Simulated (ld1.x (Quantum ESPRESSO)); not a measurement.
# gold (Au): PAW pseudisation with LDA (PZ), scalar-relativistic reference atom.

```json
{
  "Element": "gold",
  "Generator": "ld1.x (Quantum ESPRESSO) 7.5",
  "Type": "PAW",
  "Functional": "LDA (PZ)",
  "Relativity": "scalar-relativistic",
  "Frozen core": "[Kr] 4d10 4f14",
  "Valence charge": "19",
  "Reference configuration": "5s2 5p6 5d10 6s0.5 6p0 (charge +0.5)",
  "Partial waves": "5s (bound): rcut 1.20, rcutus 1.45 bohr; 6s (bound): rcut 1.20, rcutus 1.45 bohr; 5p (bound): rcut 1.40, rcutus 1.90 bohr; 6p (bound, empty): rcut 1.40, rcutus 1.90 bohr; 5d (bound): rcut 2.10, rcutus 2.35 bohr; 5d channel at -0.35 Ry: rcut 2.10, rcutus 2.35 bohr",
  "Local potential": "all-electron potential smoothed inside 2.15 bohr (lloc = -1)",
  "Core correction": "a·sin(br)/r model core, default radius (ld1.x builds one for every PAW set, though the input has nlcc=.false.)",
  "Augmentation charge": "PSQ, radius 1.35 bohr"
}
```

All-electron outer shells of the reference configuration (LDA (PZ), scalar-relativistic, ld1.x):

```json
{"shell": "4d", "level (eV)": "-329.99", "outermost node (bohr)": "0.20", "outermost maximum (bohr)": "0.41"}
{"shell": "5s", "level (eV)": "-112.91", "outermost node (bohr)": "0.48", "outermost maximum (bohr)": "0.84"}
{"shell": "4f", "level (eV)": "-85.70", "outermost node (bohr)": "–", "outermost maximum (bohr)": "0.37"}
{"shell": "5p", "level (eV)": "-64.22", "outermost node (bohr)": "0.52", "outermost maximum (bohr)": "0.96"}
{"shell": "5d", "level (eV)": "-11.23", "outermost node (bohr)": "0.56", "outermost maximum (bohr)": "1.21"}
{"shell": "6s", "level (eV)": "-9.74", "outermost node (bohr)": "1.11", "outermost maximum (bohr)": "2.27"}
{"shell": "6p", "level (eV)": "-3.74", "outermost node (bohr)": "1.32", "outermost maximum (bohr)": "3.18"}
```

Task: Is a potential produced?

Result: No. ld1.x (Quantum ESPRESSO) 7.5 stopped with "new_paw_hamiltonian: negative rho": the spherical valence density built from the smooth waves and the augmentation charge turned negative at some radius.

The run behind this lasted 0.69 s of wall time on one thread (processor not recorded).
